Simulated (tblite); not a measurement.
C4H11AlN2Si.
Atom-mapped SMILES: `[CH3:1][CH2:2]/[N:3]=[CH:4]\[AlH2-:5][N+:6]#[C:7][SiH3:8]` (hydrogens: H9, H10, H11 on C1; H12, H13 on C2; H14 on C4; H15, H16 on Al5; H17, H18, H19 on Si8)
Bond orders are those of one Lewis drawing.

Computed with GFN2-xTB (tblite), gas phase: L-BFGS steps from a force-field or distance-geometry start until the largest atomic force falls under 0.01 eV/Å.

Step 118: E = -619.0534 eV
```
atom  x, y, z in Å  |  force x, y, z in eV/Å
C1     -2.6221   -1.1404    0.2662    0.039  -0.030  -0.011
C2     -1.8737    0.1790    0.4185   -0.044   0.037  -0.001
N3     -1.5904    0.7485   -0.8687   -0.066  -0.019   0.062
C4     -0.5872    1.5011   -1.0043    0.034   0.031  -0.019
Al5     0.6393    2.3349    0.4056   -0.011  -0.003  -0.038
N6      1.5278    0.6525    0.7510    0.058   0.028  -0.040
C7      2.1797   -0.2143    0.3387    0.055  -0.006  -0.013
Si8     3.1009   -1.6224   -0.4733   -0.009  -0.007   0.016
H9     -1.9731   -1.9194   -0.1283    0.020   0.039  -0.026
H10    -3.0158   -1.4697    1.2246    0.019   0.010   0.001
H11    -3.4492   -0.9975   -0.4262    0.023  -0.023   0.037
H12    -0.9410    0.0723    1.0019   -0.056  -0.040   0.012
H13    -2.5159    0.8835    0.9594   -0.036   0.037  -0.046
H14    -0.4926    1.8917   -2.0316    0.027   0.005   0.028
H15     1.6805    3.2843   -0.2899   -0.037  -0.072   0.053
H16     0.0520    2.7514    1.7846    0.014   0.017  -0.006
H17     2.0823   -2.6379   -0.7212   -0.007  -0.031  -0.016
H18     3.6719   -1.0479   -1.6866    0.002  -0.006   0.010
H19     4.1167   -2.0869    0.4721   -0.022   0.032  -0.004
```

Step 119: E = -619.0543 eV
```
atom  x, y, z in Å  |  force x, y, z in eV/Å
C1     -2.6230   -1.1419    0.2651    0.043  -0.003   0.035
C2     -1.8752    0.1780    0.4182   -0.032   0.060   0.033
N3     -1.5900    0.7479   -0.8673    0.016   0.044   0.010
C4     -0.5863    1.5023   -1.0051   -0.037  -0.042   0.043
Al5     0.6423    2.3371    0.4037   -0.051  -0.034  -0.007
N6      1.5328    0.6562    0.7517    0.058   0.016  -0.052
C7      2.1801   -0.2129    0.3372    0.049   0.012   0.000
Si8     3.1004   -1.6217   -0.4732   -0.011  -0.015   0.003
H9     -1.9750   -1.9199   -0.1297    0.040   0.015  -0.042
H10    -3.0146   -1.4708    1.2247    0.021   0.005   0.004
H11    -3.4521   -0.9995   -0.4233    0.004  -0.016   0.006
H12    -0.9426    0.0714    1.0053   -0.102  -0.026  -0.009
H13    -2.5221    0.8829    0.9557    0.000   0.011  -0.049
H14    -0.4914    1.8919   -2.0318    0.016   0.007   0.007
H15     1.6818    3.2837   -0.2877   -0.009  -0.045   0.031
H16     0.0552    2.7511    1.7842    0.016   0.020  -0.012
H17     2.0823   -2.6377   -0.7202   -0.010  -0.031  -0.018
H18     3.6718   -1.0474   -1.6862    0.002  -0.006   0.009
H19     4.1157   -2.0875    0.4712   -0.012   0.030   0.006
```

Step 120: E = -619.0558 eV
```
atom  x, y, z in Å  |  force x, y, z in eV/Å
C1     -2.6210   -1.1441    0.2657    0.034   0.006   0.053
C2     -1.8785    0.1796    0.4178   -0.001   0.023   0.006
N3     -1.5931    0.7496   -0.8666    0.022   0.050  -0.044
C4     -0.5929    1.5085   -1.0072   -0.021  -0.065   0.066
Al5     0.6419    2.3369    0.3996   -0.065  -0.025   0.031
N6      1.5372    0.6611    0.7473    0.007   0.074  -0.011
C7      2.1849   -0.2080    0.3363    0.094  -0.058  -0.031
Si8     3.1005   -1.6200   -0.4725   -0.010  -0.024   0.003
H9     -1.9704   -1.9223   -0.1269    0.016   0.047  -0.032
H10    -3.0107   -1.4688    1.2279    0.025  -0.010  -0.010
H11    -3.4525   -1.0050   -0.4206    0.013  -0.026  -0.001
H12    -0.9468    0.0715    1.0057   -0.098   0.001   0.001
H13    -2.5284    0.8841    0.9494   -0.013   0.015  -0.008
H14    -0.4978    1.8938   -2.0353    0.003   0.012  -0.002
H15     1.7010    3.2723   -0.2758   -0.016  -0.038   0.020
H16     0.0493    2.7457    1.7816    0.022   0.025  -0.029
H17     2.0798   -2.6330   -0.7181   -0.019  -0.038  -0.022
H18     3.6729   -1.0473   -1.6846    0.009   0.001  -0.009
H19     4.1146   -2.0915    0.4690   -0.003   0.030   0.019
```

Step 121: E = -619.0574 eV
```
atom  x, y, z in Å  |  force x, y, z in eV/Å
C1     -2.6162   -1.1456    0.2675   -0.030   0.056   0.015
C2     -1.8824    0.1833    0.4179    0.019   0.007  -0.012
N3     -1.5922    0.7501   -0.8671   -0.031   0.013  -0.040
C4     -0.5950    1.5116   -1.0083    0.021  -0.041   0.038
Al5     0.6404    2.3371    0.3976   -0.065  -0.040   0.068
N6      1.5380    0.6634    0.7467    0.053   0.005  -0.046
C7      2.1850   -0.2068    0.3349    0.037   0.005   0.006
Si8     3.0979   -1.6200   -0.4733    0.000  -0.035  -0.016
H9     -1.9613   -1.9197   -0.1240    0.028   0.029  -0.025
H10    -3.0054   -1.4665    1.2306    0.027  -0.034  -0.001
H11    -3.4500   -1.0139   -0.4199    0.048  -0.028   0.023
H12    -0.9537    0.0768    1.0118   -0.104   0.032  -0.006
H13    -2.5394    0.8874    0.9412   -0.003   0.008   0.003
H14    -0.4981    1.8925   -2.0388   -0.001   0.005   0.020
H15     1.7081    3.2649   -0.2655    0.005  -0.013  -0.007
H16     0.0497    2.7438    1.7799    0.010   0.030  -0.022
H17     2.0796   -2.6359   -0.7199   -0.018  -0.025  -0.023
H18     3.6722   -1.0440   -1.6835    0.002  -0.005  -0.006
H19     4.1129   -2.0955    0.4647    0.000   0.032   0.029
```

Question: Estimate the geometry and energy of step 122. (The exact step hangs on the optimiser's Hessian estimate; all steps are aligned on step 121, rigid shifts and turns removed.)

Answer: E = -619.0599 eV, largest force 0.111 eV/Å
```
atom  x, y, z in Å  |  force x, y, z in eV/Å
C1     -2.6036   -1.1463    0.2728   -0.065   0.071  -0.036
C2     -1.8875    0.1932    0.4170    0.010  -0.012  -0.016
N3     -1.5942    0.7547   -0.8688   -0.045  -0.007  -0.050
C4     -0.5966    1.5152   -1.0122    0.023  -0.033   0.002
Al5     0.6352    2.3331    0.3965   -0.032  -0.028   0.102
N6      1.5335    0.6592    0.7431    0.065  -0.015  -0.045
C7      2.1808   -0.2120    0.3341    0.017   0.014   0.011
Si8     3.0943   -1.6239   -0.4762   -0.003  -0.030  -0.044
H9     -1.9376   -1.9157   -0.1122    0.010   0.051   0.007
H10    -2.9944   -1.4604    1.2373    0.035  -0.059  -0.005
H11    -3.4368   -1.0305   -0.4202    0.073  -0.029   0.045
H12    -0.9648    0.0970    1.0221   -0.084   0.062  -0.016
H13    -2.5576    0.8951    0.9264   -0.001  -0.005   0.018
H14    -0.5006    1.8936   -2.0445    0.000  -0.005   0.037
H15     1.7224    3.2522   -0.2440    0.004  -0.008  -0.023
H16     0.0373    2.7413    1.7745    0.000   0.030  -0.014
H17     2.0798   -2.6436   -0.7288   -0.007  -0.007  -0.019
H18     3.6695   -1.0381   -1.6825   -0.007  -0.017   0.004
H19     4.1109   -2.1009    0.4581    0.006   0.028   0.042
```

The energy changes by -0.0025 eV. The first-order estimate −F·Δx gives -0.0032 eV and the mean of the old and new forces, exact on a quadratic surface, -0.0025 eV. The step makes an angle of 78° with the force vector and moves no atom by more than 0.029 Å.

The cost below is that of the whole relaxation. On one thread of an Arm Neoverse V1, on a shared host, this took 2.5 s.
